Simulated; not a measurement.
Consider the ligand exchange at the Si–C bond: `F[SiH2][CH2][SnH2][F]` + `S[SiH2]Cl` → `F[SiH2]S[SiH2]Cl` + `[CH3][SnH2][F]`.

Isolated molecules relaxed with PBE0-D4/def2-TZVP; ΔE leaves out vibrations. CCSD(T)/CBS adds triple-zeta CCSD(T) − MP2 to the extrapolated MP2 energy (def2 sets, frozen cores). Functionals use def2-TZVPP. B3LYP here is the variant with VWN-RPA as its local correlation; programs differ in this. Elements past krypton have def2 core potentials. For Sn outer-core shells are correlated without core-valence functions, which leaves a few kJ/mol of doubt a bond. Each species was taken in one conformer, which may not be the lowest.

(1) Is it downhill or uphill in electronic energy at CCSD(T)/CBS, and by how much? (Estimate.)

(2) What do these levels give: PBE-D4, PBE0-D4, B3LYP-D4, ωB97X-V, B2PLYP, r2SCAN, PBE0, HF/def2-TZVPP, CCSD/def2-TZVPP, CCSD(T)/def2-TZVPP, HF/def2-QZVPP, HF/CBS(def2)? (Best estimate.)

Largest T1 diagnostic among the species: 0.013.

Results:

(1) Computed: Downhill: ΔE = -0.57 eV.

(2) The program gave: PBE-D4 -0.62, PBE0-D4 -0.62, B3LYP-D4 -0.60, ωB97X-V -0.57, B2PLYP -0.58, r2SCAN -0.61, PBE0 -0.60, HF/def2-TZVPP -0.57, CCSD/def2-TZVPP -0.53, CCSD(T)/def2-TZVPP -0.54, HF/def2-QZVPP -0.57, HF/CBS(def2) -0.57 eV.

Wall-clock times of runs on species here (6 to 11 atoms): PBE-D4/def2-TZVPP single point (4 runs), 1.6 to 6 s each; PBE0-D4/def2-TZVP vibrational analysis (2 runs), 44 to 89 s each. They ran on 2 threads of AMD EPYC 7R13 (where recorded). Some hosts were shared with other jobs. The program was a development build.
